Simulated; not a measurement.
Reaction (redistribution): `CN(C)[Si]N` + `CS[SiH](O)O` → `CS[Si]N` + `CN(C)[SiH](O)O`

Computed with an electronic-structure code on PBE0-D4/def2-TZVP structures; ΔE is electronic, products minus reactants. CCSD(T)/CBS adds triple-zeta CCSD(T) − MP2 to the extrapolated MP2 energy (def2 sets, frozen cores). DFT in def2-TZVPP. One conformer a species, not always the lowest.

Is it downhill or uphill in electronic energy at CCSD(T)/CBS, and by how much? (Estimate.)

Computed: Downhill: ΔE = -9.8 kJ/mol.

What do these levels give: PBE0-D4, ωB97M-V, HF/def2-TZVPP, SCS-MP2/def2-TZVPP, CCSD/def2-TZVPP, HF/def2-QZVPP? (An estimate is asked.)

The calculation gave: PBE0-D4 -10.6, ωB97M-V -11.0, HF/def2-TZVPP -13.7, SCS-MP2/def2-TZVPP -8.7, CCSD/def2-TZVPP -10.5, HF/def2-QZVPP -13.1 kJ/mol.

Largest T1 diagnostic among the species: 0.013.

In def2-TZVPP, CCSD(T) changes the Hartree–Fock value by +3.8 kJ/mol (the triples alone add +0.6 kJ/mol) and MP2 changes it by +5.2 kJ/mol.

Wall-clock times of runs on species here: PBE0-D4/def2-TZVP vibrational analysis (2 runs), 84 s to 3.4 min each. They ran on 4 threads of Arm Neoverse V1. Shared hosts; development build.
